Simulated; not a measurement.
Program: an electronic-structure code.

Input:

```yaml
crystal:
  periodic: [false, false, false]
  atoms:
    - { symbol: Sn, position_ang: [-0.246295, 0.378239, -0.281454] }
    - { symbol: O, position_ang: [0.248873, -0.123274, 1.585858] }
    - { symbol: H, position_ang: [-0.544123, -0.320305, 2.122255] }
    - { symbol: H, position_ang: [1.27699, 0.749624, -0.960767] }
    - { symbol: H, position_ang: [-1.290018, 1.745927, -0.209437] }
    - { symbol: H, position_ang: [-1.021452, -0.956847, -1.042935] }
    - { symbol: H, position_ang: [1.4063, -2.658701, 2.243056] }
    - { symbol: H, position_ang: [1.136127, -1.942062, 2.042224] }
basis:
  gaussian: { orbitals: def2-SVP }
hamiltonian:
  xc: lda
neb:
  order_check: false
  images: 5
  f_tol: 0.2
  max_iterations: 8
  final_atoms:
    - { symbol: Sn, position: [0.44634073, 0.01494479, -0.24824438] }
    - { symbol: O, position: [-0.54988489, -0.66160072, 2.37930814] }
    - { symbol: H, position: [-1.12378649, -1.37282057, 2.03379643] }
    - { symbol: H, position: [1.09408024, 0.29374767, -1.82894422] }
    - { symbol: H, position: [0.09394098, 1.52682287, 0.45935651] }
    - { symbol: H, position: [-0.949888, -0.96043909, -0.46807804] }
    - { symbol: H, position: [1.66242556, -0.84702936, 0.61020105] }
    - { symbol: H, position: [0.29317387, -1.12102458, 2.56140451] }
  initial_path: idpp
```

Run as:

```bash
$ dft run input.yaml --threads 1 --pin off --max-ram 2048MiB --backend cpu --events-out ev --progress --plain --runs-dir out
```

**Question.** What does the program answer?

**Answer.** The program refused the input.

```
Error: 8 input errors — fix all and re-run
  1. invalid value for `neb.final_atoms`: atom 0 takes position alone, and under basis.gaussian position_ang alone
  2. invalid value for `neb.final_atoms`: atom 1 takes position alone, and under basis.gaussian position_ang alone
  3. invalid value for `neb.final_atoms`: atom 2 takes position alone, and under basis.gaussian position_ang alone
  4. invalid value for `neb.final_atoms`: atom 3 takes position alone, and under basis.gaussian position_ang alone
  5. invalid value for `neb.final_atoms`: atom 4 takes position alone, and under basis.gaussian position_ang alone
  6. invalid value for `neb.final_atoms`: atom 5 takes position alone, and under basis.gaussian position_ang alone
  7. invalid value for `neb.final_atoms`: atom 6 takes position alone, and under basis.gaussian position_ang alone
  8. invalid value for `neb.final_atoms`: atom 7 takes position alone, and under basis.gaussian position_ang alone
```

The LDA/def2-SVP path search behind this (8 atoms in its input) lasted 0.02 s of wall time on one thread of Arm Neoverse V1. The host was shared with other jobs. The program was a development build.
